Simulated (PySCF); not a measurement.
A species of formula C8H12O has this rotational fingerprint, computed with PBE0/pcSseg-1 in PySCF (dipole) on a GFN2-xTB geometry, gas phase:

```
Rotational constants : A = 3083, B = 1279, C = 1011 MHz
Dipole components    : |μa| = 0.50 D, |μb| = 1.18 D, |μc| = 1.38 D
Inertial defect      : -59.39 u·Å²
κ                    : -0.74
```

Question: Which candidate fits, each taken in the one conformer that was computed?
A. `[CH2:1]=[C:2]1[CH2:3][CH2:4]/[C:5]1=[C:6](\[CH3:7])[O:8][CH3:9]` with C5–C6–O8–C9 180°
B. `[CH2:1]=[CH:2][C@@H:3]1[CH2:4][CH2:5][CH2:6][C@@H:7]2[O:8][C@H:9]12` with C1–C2–C3–C4 -118°, C2–C3–C4–C5 -174°, C3–C4–C5–C6 69°, C4–C5–C6–C7 -47°, C5–C6–C7–O8 82°
C. `[O:1]=[CH:2][C@H:3]1[CH:4]=[CH:5][CH2:6][CH2:7][CH2:8][CH2:9]1` with O1–C2–C3–C4 3°, C2–C3–C4–C5 -174°, C4–C5–C6–C7 -62°, C5–C6–C7–C8 78°, C6–C7–C8–C9 -67°
D. `[CH3:1][O:2][CH2:3][C@:4]12[CH2:5][C@@H:6]3[C@H:7]([CH2:8]1)[C@H:9]23` with C1–O2–C3–C4 180°, O2–C3–C4–C5 66°
E. `[CH2:1]=[C:2]([CH3:3])[C:4](=[C:5]=[O:6])[CH2:7][CH2:8][CH3:9]` with C1–C2–C4–C5 179°, C2–C4–C7–C8 -78°, C4–C7–C8–C9 178°

Answer: B. It is C=C[C@@H]1CCC[C@@H]2O[C@H]12, an asymmetric top, point group C1. The candidates at the same level (rigid rotor, commonest isotopes):

```json
{"SMILES": "C=C1CC/C1=C(\\C)OC", "A (MHz)": "2794", "B (MHz)": "1183", "C (MHz)": "848.7", "μa (D)": "2.19", "μb (D)": "1.55", "μc (D)": "0.03", "Δ (u·Å²)": "-12.69", "point group": "–", "rotor": "asymmetric top"}
{"SMILES": "O=C[C@H]1C=CCCCC1", "A (MHz)": "3052", "B (MHz)": "1174", "C (MHz)": "907.2", "μa (D)": "2.62", "μb (D)": "1.63", "μc (D)": "0.74", "Δ (u·Å²)": "-38.95", "point group": "C1", "rotor": "asymmetric top"}
{"SMILES": "C=C(C)C(=C=O)CCC", "A (MHz)": "2054", "B (MHz)": "1121", "C (MHz)": "775.8", "μa (D)": "0.81", "μb (D)": "0.88", "μc (D)": "0.04", "Δ (u·Å²)": "-45.60", "point group": "C1", "rotor": "asymmetric top"}
{"SMILES": "C=C[C@@H]1CCC[C@@H]2O[C@H]12", "A (MHz)": "3083", "B (MHz)": "1279", "C (MHz)": "1011", "μa (D)": "0.50", "μb (D)": "1.18", "μc (D)": "1.38", "Δ (u·Å²)": "-59.39", "point group": "C1", "rotor": "asymmetric top"}
{"SMILES": "COC[C@]12C[C@@H]3[C@H](C1)[C@@H]32", "A (MHz)": "4445", "B (MHz)": "1016", "C (MHz)": "974.3", "μa (D)": "0.45", "μb (D)": "0.00", "μc (D)": "1.29", "Δ (u·Å²)": "-92.35", "point group": "Cs", "rotor": "near-prolate asymmetric top"}
```

`C=C(C)C(=C=O)CCC` has A 33 % too low; `C=C1CC/C1=C(\C)OC` has C 16 % too low; `O=C[C@H]1C=CCCCC1` has C 10 % too low; `COC[C@]12C[C@@H]3[C@H](C1)[C@@H]32` has A 44 % too high. No structure here is proved a minimum.

Run times: 5 timed runs behind this (PBE0/pcSseg-1 NMR shielding; inputs of 21 atoms) took 34 s to 1.9 min of wall time each (median 40 s), on one thread of Intel Xeon at 2.5 GHz (where recorded). Some hosts were shared, so the times are rough.
